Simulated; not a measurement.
The berkelium ion Bk+, 96 electrons, occupied as [Rn] 5f7 7s1 7p2 (not the ground configuration). All-electron calculation, scalar-relativistic Kohn-Sham, PBE, spin-unpolarised, spherical densities, point nucleus. Program: a radial shooting solver on a logarithmic mesh with Libxc functionals.

Local quantities along the radius. ELF = 1/(1 + alpha^2) is the electron localisation function; alpha = (tau - tau_W)/tau_unif compares the Pauli kinetic energy density with that of the uniform gas; s = |grad rho|/(2 (3 pi^2)^(1/3) rho^(4/3)) is the reduced gradient; 4 pi r^2 rho is in e/bohr. tau is taken from the large components.

r (bohr),ELF,alpha,s,4 pi r^2 rho
0.0005166,1.000,0.01475,1.382,12.93
0.0006062,1.000,0.01568,1.254,15.91
0.0007114,1.000,0.01676,1.144,19.53
0.0008348,1.000,0.01805,1.048,23.87
0.0009876,1.000,0.01968,0.9629,29.35
0.001159,1.000,0.02157,0.8939,35.54
0.00136,0.999,0.02391,0.8359,42.78
0.001596,0.999,0.02683,0.7877,51.13
0.001873,0.999,0.03055,0.7486,60.62
0.002198,0.999,0.03537,0.7180,71.18
0.002579,0.998,0.04172,0.6953,82.65
0.003027,0.997,0.05031,0.6803,94.71
0.00358,0.996,0.06288,0.6725,107.5
0.004202,0.994,0.08003,0.6725,119.1
0.004931,0.989,0.1051,0.6798,129.3
0.005786,0.980,0.1429,0.6937,137.1
0.00679,0.961,0.2012,0.7132,141.8
0.007968,0.921,0.2933,0.7354,142.7
0.009351,0.839,0.4388,0.7536,140.0
0.01097,0.696,0.6602,0.7555,134.5
0.01298,0.512,0.9759,0.7188,128.1
0.01523,0.380,1.278,0.6294,124.4
0.01788,0.335,1.411,0.4958,126.2
0.02098,0.381,1.275,0.3666,135.6
0.02462,0.503,0.9933,0.2928,152.3
0.02889,0.642,0.7460,0.2854,172.2
0.0339,0.730,0.6082,0.3256,188.4
0.03978,0.743,0.5887,0.3896,193.8
0.04706,0.663,0.7135,0.4552,184.9
0.05523,0.501,0.9983,0.4730,167.9
0.06481,0.366,1.317,0.3964,154.8
0.07606,0.374,1.292,0.2616,156.6
0.08925,0.521,0.9585,0.1992,172.5
0.1047,0.668,0.7048,0.2442,187.3
0.1229,0.697,0.6594,0.3450,182.7
0.1442,0.570,0.8694,0.4380,156.1
0.1706,0.352,1.356,0.4033,126.2
0.2002,0.342,1.389,0.2214,119.3
0.235,0.544,0.9154,0.1565,131.9
0.2757,0.699,0.6569,0.2463,138.7
0.3236,0.692,0.6669,0.3929,120.6
0.3797,0.523,0.9553,0.5275,86.28
0.4456,0.320,1.456,0.5045,58.82
0.5229,0.362,1.326,0.3195,48.45
0.6186,0.581,0.8485,0.2876,46.30
0.726,0.628,0.7690,0.3867,41.11
0.8519,0.527,0.9476,0.4838,31.94
0.9997,0.425,1.162,0.5131,23.41
1.173,0.437,1.135,0.5073,17.59
1.377,0.520,0.9616,0.5689,13.21
1.616,0.544,0.9157,0.7361,9.061
1.896,0.419,1.177,0.9886,5.374
2.243,0.181,2.128,1.212,2.777
2.632,0.087,3.241,1.067,1.614
3.089,0.150,2.379,0.7344,1.226
3.625,0.385,1.263,0.7521,1.052
4.253,0.524,0.9523,1.061,0.8086
4.991,0.462,1.078,1.599,0.5001
5.858,0.289,1.568,2.467,0.2408
6.874,0.118,2.733,4.015,0.08928
8.131,0.027,6.028,7.413,0.02279
9.542,0.004,16.32,14.92,0.004289
11.2,0.000,58.24,34.03,0.0005332

On this mesh the ELF has minima near r = 0.018, 0.065, 0.20, 0.45, 1.00, 2.6 bohr, which separate the shells, and maxima near 0.040 (0.74), 0.12 (0.70), 0.28 (0.70), 0.73 (0.63), 1.6 (0.54), 4.3 (0.52).

Self-consistent cycle (total energy in hartree, residual of the potential): 1: -32070.43566, 2e+01; 2: -32076.97599, 8e+00; 3: -32076.92179, 1e+00; 4: -32076.41817, 1e-01; 5: -32076.43157, 9e-02; 6: -32076.43248, 3e-02; 7: -32076.43483, 4e-03; 8: -32076.43486, 5e-04; 9: -32076.43487, 6e-05; 10: -32076.43487, 4e-06; 11: -32076.43487, 4e-06; 12: -32076.43487, 1e-07; 13: -32076.43487, 4e-08; 14: -32076.43487, 2e-08; 15: -32076.43487, 1e-09.

The calculation behind this took 0.29 s on one thread of Arm Neoverse N1. The host was shared with other jobs.
